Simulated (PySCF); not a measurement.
Compound: Ta(C5H4Me)2I2, C12H14I2Ta (doublet state).
Bonds: Ta1–C2, Ta1–C4, Ta1–C5, Ta1–C6, Ta1–C7, Ta1–C15, Ta1–C17, Ta1–C18, Ta1–C19, Ta1–C20, Ta1–I28, Ta1–I29, C2–C3, C2–C4, C2–C7, C4–C5, C5–C6, C6–C7, C15–C16, C15–C17, C15–C20, C17–C18, C18–C19, C19–C20. Hydrogens: H8, H9, H10 on C3; H11 on C4; H12 on C5; H13 on C6; H14 on C7; H21, H22, H23 on C16; H24 on C17; H25 on C18; H26 on C19; H27 on C20.

Level of theory: PBE0-D3(BJ)/def2-SVP geometry optimisation, gas phase, def2 core potentials past Kr in PySCF 2.14.0.

Question: List the bond lengths, angles and torsions at this level.

Answer: 
```csv
bond,length (pm)
"Ta1–C2, Ta1–C15",244.4
"Ta1–C4, Ta1–C20",242.5
Ta1–C5 and 3 like bonds,240.5
"Ta1–C7, Ta1–C17",243.4
"Ta1–I28, Ta1–I29",282.7
"C2–C3, C15–C16",149.1
C2–C4 and 3 like bonds,142.8
C3–H8 and 5 like bonds,110.0
C4–C5 and 3 like bonds,141.1
C4–H11 and 3 like bonds,108.8
"C5–C6, C18–C19",142.4
C5–H12 and 3 like bonds,108.8
```

Bonds in one row agree within 1 pm and their mean is given. A selection of angles:
```csv
angle,degrees
C2–Ta1–C4,34.1
C2–Ta1–C5,56.8
C2–Ta1–C15,167.0
C2–Ta1–C17,151.8
C2–Ta1–C18,135.6
C2–Ta1–C20,150.3
C2–Ta1–I28,85.2
C4–Ta1–C5,34.0
C4–Ta1–C6,56.7
C4–Ta1–C7,56.3
C4–Ta1–C17,156.8
C4–Ta1–C18,122.9
C4–Ta1–C19,104.6
C4–Ta1–C20,117.2
C4–Ta1–I28,79.9
C4–Ta1–I29,118.6
C5–Ta1–C6,34.5
C5–Ta1–C18,89.2
C5–Ta1–C19,78.2
C5–Ta1–C20,104.0
C5–Ta1–I28,108.5
C5–Ta1–I29,135.8
C6–Ta1–C18,78.9
C6–Ta1–C19,88.2
C6–Ta1–C20,121.9
C6–Ta1–I29,107.4
C7–Ta1–C17,118.9
C7–Ta1–C20,155.7
C7–Ta1–I28,118.2
I28–Ta1–I29,88.0
Ta1–C2–C3,125.5
Ta1–C2–C4,72.4
Ta1–C2–C7,72.6
C3–C2–C4,126.5
C4–C2–C7,106.9
Ta1–C4–C2,73.5
Ta1–C4–C5,72.1
C2–C4–C5,108.6
Ta1–C5–C4,73.9
Ta1–C5–C6,72.9
C4–C5–C6,108.0
C16–C15–C20,126.6
C15–C20–C19,108.5
```

Dihedral angles: C4–Ta1–C2–C3 -123° (anticlinal); C2–Ta1–C5–C4 37° (synclinal); C2–Ta1–C6–C5 78° (synclinal); C2–Ta1–C17–C15 -157° (antiperiplanar); C2–Ta1–C18–C17 -138° (anticlinal); C2–Ta1–C19–C18 -109° (anticlinal); C2–Ta1–C20–C15 157° (antiperiplanar).

The C–Ta distances run from 2.402 Å (Ta1–C19) to 2.445 Å (Ta1–C15), a spread of 0.043 Å. Of the pairs four or more bonds apart, H21···I28 is among the closest relative to their van der Waals radii: 3.05 Å, 96 % of the sum of Bondi's values. The C–C distances run from 1.411 Å (C6–C7) to 1.491 Å (C15–C16), a spread of 0.080 Å. Ta1 (tantalum bonded to 10 C and 2 I) has angles from 33.9° to 167.0°.

Point group: near C2v, missed by 0.12 Å at most; the miss may be what the optimiser left on a soft mode (Cs holds within 0.08 Å). No PBE0-D3(BJ)/def2-SVP frequencies stand behind this structure, so it isn't proved a minimum. ⟨S²⟩ = 0.756 (exact for a doublet: 0.75).

On an Arm Neoverse V1 with one thread, no GPU (shared host), this took 71 min wall and 2.0 GiB of memory at its peak. This is the geometry optimisation.
